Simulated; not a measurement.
A nudged elastic band was laid between two geometries of CH₆AlBClNS (12 atoms, charge 0, multiplicity 1).

Computed with RKS CAM-B3LYP-D4/6-31G*.

| Quantity | Value |
| --- | --- |
| movable images | 5 |
| climbing image | yes |
| spring | 5.0 eV/Å² |
| optimiser | quadratic models (default) |
| start path | IDPP |
| force threshold | 0.05 eV/Å |
| iteration limit | 52 |
| end points | relaxed |

Initial state:

```xyz
12
Properties=species:S:1:pos:R:3
B -1.432 0.292 0.568
C -0.044 -0.225 0.503
N 0.460 -0.857 -0.791
S 1.037 -0.522 1.890
Al 0.778 1.070 -0.860
Cl -0.354 2.052 -2.346
H -2.142 0.224 -0.395
H -1.817 0.817 1.566
H 1.223 -1.512 -0.631
H -0.285 -1.302 -1.323
H 0.402 -1.592 2.411
H 2.252 1.501 -0.559
```

Final state:

```xyz
12
Properties=species:S:1:pos:R:3
B -1.423 0.342 0.550
C -0.077 -0.265 0.483
N 0.397 -0.864 -0.828
S 1.007 -0.604 1.858
Al 0.578 1.084 -0.940
Cl 2.589 1.637 -0.603
H -2.113 0.360 -0.432
H -1.797 0.855 1.558
H 1.234 -1.431 -0.707
H -0.324 -1.396 -1.310
H 0.297 -1.615 2.399
H -0.290 1.841 -1.995
```

Problem. What changes between the two ends?

Solution. No bond is made or broken. The dihedral N3–C2–Al5–Cl6 goes from 91 to -97°.

Problem. Give the energies along the band, and the barrier.

Solution. The forces met the threshold. The highest image is number 3 of 0 to 6, 0.77 eV above the first end and 0.82 eV above the last; the last end lies 0.05 eV below the first. A vibrational analysis at the climbing image gives one clearly imaginary mode, 126i cm⁻¹: a first-order saddle point.

```json
{"image": "0", "path coordinate (Å)": "0.00", "energy (eV)": "0.00", "dihedral N3–C2–Al5–Cl6 (°)": "91"}
{"image": "1", "path coordinate (Å)": "1.09", "energy (eV)": "0.16", "dihedral N3–C2–Al5–Cl6 (°)": "117"}
{"image": "2", "path coordinate (Å)": "2.18", "energy (eV)": "0.56", "dihedral N3–C2–Al5–Cl6 (°)": "146"}
{"image": "3", "path coordinate (Å)": "3.26", "energy (eV)": "0.77", "dihedral N3–C2–Al5–Cl6 (°)": "178"}
{"image": "4", "path coordinate (Å)": "4.64", "energy (eV)": "0.44", "dihedral N3–C2–Al5–Cl6 (°)": "-143"}
{"image": "5", "path coordinate (Å)": "6.01", "energy (eV)": "0.08", "dihedral N3–C2–Al5–Cl6 (°)": "-107"}
{"image": "6", "path coordinate (Å)": "7.39", "energy (eV)": "-0.05", "dihedral N3–C2–Al5–Cl6 (°)": "-97"}
```

Problem. What is the geometry of the highest image?

Solution. 
```xyz
12
Properties=species:S:1:pos:R:3:forces:R:3
B -1.339 0.279 0.146 -0.01 0.00 -0.02
C -0.085 -0.339 0.579 -0.01 0.02 0.03
N 0.668 -1.028 -0.482 0.01 -0.01 -0.02
S 0.513 -0.473 2.255 0.00 0.00 -0.01
Al 0.471 1.044 -0.959 0.02 -0.01 -0.01
Cl -0.151 3.085 -0.790 0.00 0.00 0.00
H -1.408 0.384 -1.093 0.00 0.00 0.01
H -2.203 0.781 0.781 0.00 0.00 0.00
H 1.637 -1.218 -0.232 0.00 0.00 0.00
H 0.238 -1.891 -0.799 0.00 0.00 0.00
H 0.014 -1.695 2.535 0.00 0.00 0.00
H 1.722 1.017 -1.908 0.00 0.00 0.00
```

Problem. What are the harmonic wavenumbers there?

Solution. 126i, 91, 145, 198, 237, 318, 353, 376, 408, 460, 507, 585, 643, 713, 797, 854, 939, 964, 987, 1062, 1184, 1250, 1421, 1700, 1994, 2295, 2689, 2772, 3514, 3595 cm⁻¹.

Time of the run: 6.7 min on 2 threads of Arm Neoverse V1, on a shared host, peak memory 0.37 GiB.
